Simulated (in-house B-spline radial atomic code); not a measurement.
Orbital energies and mean radii along the 25-electron series, configuration 1s2 2s2 2p6 3s2 3p6 3d3/2(4) 3d5/2(3). The effective charge is n√(-2ε), a non-relativistic measure. Computed with a radial B-spline atomic code at the basis-set limit: Dirac-Hartree-Fock, jj configuration that fills j = l - 1/2 first, finite nuclei.

```
  ion    Z  energy of 3s1/2 (Eh)  mean radius of 3s1/2 (bohr)  energy of 3d5/2 (Eh)  mean radius of 3d5/2 (bohr)  energy of 2s1/2 (Eh)  mean radius of 2s1/2 (bohr)  effective charge of 3s1/2
Np68+   93               -374.43                      0.14033               -299.06                      0.13146               -1006.3                     0.055361                     82.096
Pu69+   94               -385.73                      0.13811               -307.33                      0.12978              -1035.97                      0.05445                     83.326
Am70+   95                     ?                            ?                     ?                            ?                     ?                            ?                          ?
Cm71+   96                -409.1                      0.13379               -324.21                      0.12654              -1097.54                     0.052666                     85.813
Bk72+   97               -421.16                      0.13169               -332.82                      0.12497              -1129.39                     0.051796                     87.068
Cf73+   98               -433.48                      0.12963               -341.54                      0.12345              -1161.98                      0.05094                     88.332
Es74+   99                     ?                            ?                     ?                            ?                     ?                            ?                          ?
Fm75+  100               -458.91                      0.12562               -359.33                       0.1205              -1229.49                     0.049266                     90.886
Md76+  101                     ?                            ?                     ?                            ?                     ?                            ?                          ?
No77+  102               -485.46                      0.12174               -377.57                      0.11769               -1300.3                     0.047639                     93.479
Lr78+  103               -499.17                      0.11985               -386.86                      0.11633              -1336.97                     0.046844                     94.789
Rf79+  104               -513.19                      0.11798               -396.27                        0.115              -1374.59                     0.046059                     96.111
Db80+  105               -527.52                      0.11615               -405.79                      0.11369              -1413.14                     0.045284                     97.444
Sg81+  106               -542.17                      0.11434               -415.42                      0.11242              -1452.66                     0.044518                     98.788
Bh82+  107               -557.16                      0.11256               -425.16                      0.11118              -1493.19                     0.043763                     100.14
```

(1) Fill in the row of Am70+.

(2) Fill in the row of Es74+.

(3) Fill in the row of Md76+.

(4) How does the screening of 3s1/2 change?

Answers

(1) energy of 3s1/2 (Eh): -397.29; mean radius of 3s1/2 (bohr): 0.13593; energy of 3d5/2 (Eh): -315.71; mean radius of 3d5/2 (bohr): 0.12814; energy of 2s1/2 (Eh): -1066.38; mean radius of 2s1/2 (bohr): 0.053552; effective charge of 3s1/2: 84.565.

(2) energy of 3s1/2 (Eh): -446.06; mean radius of 3s1/2 (bohr): 0.12761; energy of 3d5/2 (Eh): -350.38; mean radius of 3d5/2 (bohr): 0.12196; energy of 2s1/2 (Eh): -1195.34; mean radius of 2s1/2 (bohr): 0.050096; effective charge of 3s1/2: 89.605.

(3) energy of 3s1/2 (Eh): -472.04; mean radius of 3s1/2 (bohr): 0.12366; energy of 3d5/2 (Eh): -368.4; mean radius of 3d5/2 (bohr): 0.11908; energy of 2s1/2 (Eh): -1264.47; mean radius of 2s1/2 (bohr): 0.048447; effective charge of 3s1/2: 92.178.

(4) Z less the effective charge goes from 10.90 at Z = 93 to 6.86 at Z = 107; as the effective charge is taken from the energy by the non-relativistic formula, relativistic binding enters this too.

Timing: 15 timed runs behind this took 0.24 to 0.4 s of wall time each (median 0.36 s), on one thread (processor not recorded).
